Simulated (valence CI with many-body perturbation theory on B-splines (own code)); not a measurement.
**Pa42+: M1 decay**

Level of theory: valence CI with perturbative core correlation (CI+MBPT): three valence electrons over a frozen Dirac-Fock core [Kr] 4d10, radial functions for each j: 7 s, 7 p, 7 d, 7 f, 4 g, 2 h, with the one-electron correlation potential Σ1 (screened to all orders), the two-electron term Σ2, the three-electron term Σ3, Breit, model QED; selected single and double excitations, second order for the rest (own B-spline code, finite nucleus).

The last digits are not significant, and no measured levels were compared; by estimate large intervals hold to a few tenths of a per cent, small ones and those within an open d or f shell to about a per cent. Only levels of the ground parity were solved; by the run's estimate the other parity begins above the list, which can be wrong where configurations are misplaced.

Lines 51 to 100 of 120 in falling wavelength, among levels below 64.663 eV, chosen from the decays that carry over 1 % of a level's rate. Wavelengths and rates use the calculated energies. Weak lines are less certain than strong ones. Lines between different terms over intervals too small for the method are left out, as are lines whose strength nearly cancels. Branching is blank where the lifetime is uncertain.

Levels are named by their leading jj configuration (3d3/2^4 stands for four electrons in 3d with j = 3/2), which in mixed levels can hold well under half, so a name can repeat and another be missing. Letters in brackets count levels of one name in rising energy.

```
λ vac (nm)                       Upper                       Lower  Type   A (s⁻¹)  Branch %
     97.73   (4f5/2 4f7/2^2) J=7/2 [b]   (4f5/2 4f7/2^2) J=7/2 [a]    M1  9.16e+02       4.3
     97.68   (4f5/2 4f7/2^2) J=7/2 [a]   (4f5/2^2 4f7/2) J=7/2 [a]    M1  8.06e+03      23.8
     97.27   (4f5/2^2 4f7/2) J=3/2 [b]             (4f5/2^3) J=5/2    M1  5.60e+03      77.8
     96.83   (4f5/2^2 4f7/2) J=5/2 [b]             (4f5/2^3) J=5/2    M1  9.32e+03      51.9
     96.25   (4f5/2 4f7/2^2) J=9/2 [c]   (4f5/2 4f7/2^2) J=9/2 [a]    M1  4.90e+03      16.5
     94.71   (4f5/2 4f7/2^2) J=7/2 [a]   (4f5/2^2 4f7/2) J=5/2 [a]    M1  2.38e+04      70.5
     94.14   (4f5/2 4f7/2^2) J=5/2 [a]   (4f5/2^2 4f7/2) J=7/2 [b]    M1  2.90e+03      11.9
     93.21  (4f5/2 4f7/2^2) J=13/2 [b]  (4f5/2^2 4f7/2) J=11/2 [b]    M1  5.01e+03      36.3
     91.45      (4f5/2 4f7/2^2) J=15/2      (4f5/2^2 4f7/2) J=13/2    M1  1.23e+04      58.6
     90.99   (4f5/2^2 4f7/2) J=7/2 [c]   (4f5/2^2 4f7/2) J=7/2 [b]    M1  1.59e+03      14.2
     89.69   (4f5/2^2 4f7/2) J=9/2 [b]  (4f5/2^2 4f7/2) J=11/2 [a]    M1  2.35e+02       7.4
     89.34   (4f5/2 4f7/2^2) J=9/2 [b]   (4f5/2^2 4f7/2) J=7/2 [b]    M1  2.11e+04      69.5
     88.15  (4f5/2 4f7/2^2) J=11/2 [a]      (4f5/2^2 4f7/2) J=13/2    M1  2.20e+03       9.8
     87.11   (4f5/2 4f7/2^2) J=3/2 [a]   (4f5/2^2 4f7/2) J=3/2 [a]    M1  2.87e+04      80.4
     86.38   (4f5/2 4f7/2^2) J=3/2 [b]   (4f5/2^2 4f7/2) J=5/2 [b]    M1  5.20e+03      11.7
     86.03   (4f5/2 4f7/2^2) J=3/2 [b]   (4f5/2^2 4f7/2) J=3/2 [b]    M1  1.08e+04      24.3
     85.68   (4f5/2 4f7/2^2) J=3/2 [a]   (4f5/2^2 4f7/2) J=5/2 [a]    M1  4.49e+03      12.6
     85.17   (4f5/2 4f7/2^2) J=3/2 [b]       (4f5/2^2 4f7/2) J=1/2    M1  1.96e+04      44.0
     84.35   (4f5/2 4f7/2^2) J=7/2 [c]   (4f5/2 4f7/2^2) J=7/2 [a]    M1  3.69e+02       1.6
     84.10   (4f5/2 4f7/2^2) J=9/2 [a]   (4f5/2^2 4f7/2) J=9/2 [a]    M1  2.47e+04      62.3
     80.82  (4f5/2 4f7/2^2) J=13/2 [a]  (4f5/2^2 4f7/2) J=11/2 [a]    M1  4.14e+04      91.5
     80.05   (4f5/2 4f7/2^2) J=7/2 [c]   (4f5/2 4f7/2^2) J=9/2 [a]    M1  3.36e+02       1.5
     79.82   (4f5/2 4f7/2^2) J=7/2 [a]   (4f5/2^2 4f7/2) J=9/2 [a]    M1  5.20e+02       1.5
     78.97   (4f5/2^2 4f7/2) J=9/2 [a]             (4f5/2^3) J=9/2    M1  1.86e+04      98.7
     78.17   (4f5/2 4f7/2^2) J=5/2 [b]   (4f5/2^2 4f7/2) J=5/2 [b]    M1  2.18e+04      37.0
     77.88   (4f5/2 4f7/2^2) J=5/2 [b]   (4f5/2^2 4f7/2) J=3/2 [b]    M1  1.06e+04      18.0
     77.88  (4f5/2 4f7/2^2) J=11/2 [a]   (4f5/2^2 4f7/2) J=9/2 [a]    M1  1.41e+04      62.8
     77.29   (4f5/2 4f7/2^2) J=5/2 [a]   (4f5/2^2 4f7/2) J=7/2 [a]    M1  8.02e+03      33.1
     76.53   (4f5/2 4f7/2^2) J=5/2 [a]   (4f5/2^2 4f7/2) J=3/2 [a]    M1  7.63e+03      31.5
     75.95  (4f5/2 4f7/2^2) J=13/2 [b]      (4f5/2^2 4f7/2) J=15/2    M1  2.34e+03      17.0
     75.54            (4f7/2^3) J=15/2  (4f5/2 4f7/2^2) J=13/2 [a]    M1  3.44e+04          
     75.42   (4f5/2 4f7/2^2) J=5/2 [a]   (4f5/2^2 4f7/2) J=5/2 [a]    M1  2.99e+03      12.3
     75.15   (4f5/2^2 4f7/2) J=7/2 [c]   (4f5/2^2 4f7/2) J=7/2 [a]    M1  4.43e+02       3.9
     74.02   (4f5/2 4f7/2^2) J=9/2 [b]   (4f5/2^2 4f7/2) J=7/2 [a]    M1  1.26e+03       4.1
     73.51       (4f5/2^2 4f7/2) J=1/2             (4f5/2^3) J=3/2    M1  1.40e+04      96.4
     72.88   (4f5/2^2 4f7/2) J=3/2 [b]             (4f5/2^3) J=3/2    M1  4.66e+02       6.5
     72.63   (4f5/2^2 4f7/2) J=5/2 [b]             (4f5/2^3) J=3/2    M1  8.23e+03      45.8
     72.22      (4f5/2 4f7/2^2) J=17/2      (4f5/2^2 4f7/2) J=15/2    M1  1.14e+04      91.1
     70.15   (4f5/2 4f7/2^2) J=9/2 [c]   (4f5/2^2 4f7/2) J=9/2 [b]    M1  5.37e+03      18.1
     68.64       (4f5/2 4f7/2^2) J=1/2   (4f5/2^2 4f7/2) J=3/2 [a]    M1  2.19e+03      10.2
     67.12   (4f5/2 4f7/2^2) J=5/2 [b]   (4f5/2^2 4f7/2) J=7/2 [b]    M1  1.10e+04      18.7
     66.88   (4f5/2^2 4f7/2) J=7/2 [a]             (4f5/2^3) J=9/2    M1  4.15e+03      94.7
     66.60   (4f5/2 4f7/2^2) J=9/2 [a]  (4f5/2^2 4f7/2) J=11/2 [a]    M1  5.01e+03      12.6
     66.24  (4f5/2 4f7/2^2) J=11/2 [b]      (4f5/2^2 4f7/2) J=13/2    M1  1.88e+03       9.8
     64.23   (4f5/2 4f7/2^2) J=9/2 [c]  (4f5/2^2 4f7/2) J=11/2 [b]    M1  6.55e+03      22.1
     62.72  (4f5/2 4f7/2^2) J=13/2 [b]      (4f5/2^2 4f7/2) J=13/2    M1  5.16e+03      37.5
     62.64  (4f5/2 4f7/2^2) J=11/2 [a]  (4f5/2^2 4f7/2) J=11/2 [a]    M1  5.25e+03      23.3
     62.31   (4f5/2 4f7/2^2) J=7/2 [b]   (4f5/2^2 4f7/2) J=5/2 [b]    M1  1.33e+04      62.1
     61.28   (4f5/2 4f7/2^2) J=3/2 [b]   (4f5/2^2 4f7/2) J=5/2 [a]    M1  7.85e+03      17.6
     61.13   (4f5/2 4f7/2^2) J=7/2 [c]   (4f5/2^2 4f7/2) J=9/2 [b]    M1  1.45e+04      63.7
```

The run behind this took 89 s of wall time on one thread of Arm Neoverse N1. The host was shared with other jobs.
